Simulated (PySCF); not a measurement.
Isomers of C4H11NSi, one GFN2-xTB conformer each. Single-point energies are computed at PBE0/pcSseg-1 (PySCF, gas phase, no added dispersion term), electronic only.

```tsv
SMILES	GFN2-xTB relative energy (kcal/mol)
[SiH3]N1CCCC1	0.0
CN1CCC[SiH2]1	7.0
C=CCN(C)[SiH3]	29.6
```

Conformers: `[SiH3:1][N:2]1[CH2:3][CH2:4][CH2:5][CH2:6]1` with Si1–N2–C3–C4 164°, N2–C3–C4–C5 40°, C3–C4–C5–C6 -33°, C4–C5–C6–N2 14°; `[CH3:1][N:2]1[CH2:3][CH2:4][CH2:5][SiH2:6]1` with C1–N2–C3–C4 -169°, N2–C3–C4–C5 -41°, C3–C4–C5–Si6 35°, C4–C5–Si6–N2 -17°; `[CH2:1]=[CH:2][CH2:3][N:4]([CH3:5])[SiH3:6]` with C1–C2–C3–N4 -130°, C2–C3–N4–C5 68°.

Q: What does PBE0/pcSseg-1 give for the same structures?

A: 
```
        SMILES  PBE0/pcSseg-1 E (Eh)  PBE0/pcSseg-1 (kcal/mol)  GFN2-xTB (kcal/mol)  point group
 CN1CCC[SiH2]1            -502.88277                       0.0                  7.0           C1
 [SiH3]N1CCCC1            -502.87217                       6.7                  0.0           C1
C=CCN(C)[SiH3]            -502.83739                      28.5                 29.6           C1
```

GFN2-xTB puts [SiH3]N1CCCC1 lowest instead; measured from each level's own lowest isomer, the values differ by up to 7.0 kcal/mol (CN1CCC[SiH2]1: 7.0 against 0.0). As drawn, the lowest has an Si–C bond, which the highest lacks; the highest has a C=C bond outside aromatic rings, which the lowest lacks.

Q: Which frontier levels, dipoles and rotational constants go with these structures?

A: 
```
        SMILES  HOMO (eV, PBE0/pcSseg-1)  LUMO (eV)  dipole (D)     A, B, C (MHz)
 CN1CCC[SiH2]1                     -6.09       0.83        0.65  4210, 2824, 1830
 [SiH3]N1CCCC1                     -6.10       0.83        1.17  6449, 1910, 1583
C=CCN(C)[SiH3]                     -6.39       0.15        0.66  6395, 1456, 1282
```

Run times: 3 timed runs behind this (PBE0/pcSseg-1 NMR shielding; inputs of 17 atoms) took 18 to 46 s of wall time each, on one thread of Arm Neoverse N1 (where recorded). Some hosts were shared, so the times are rough.
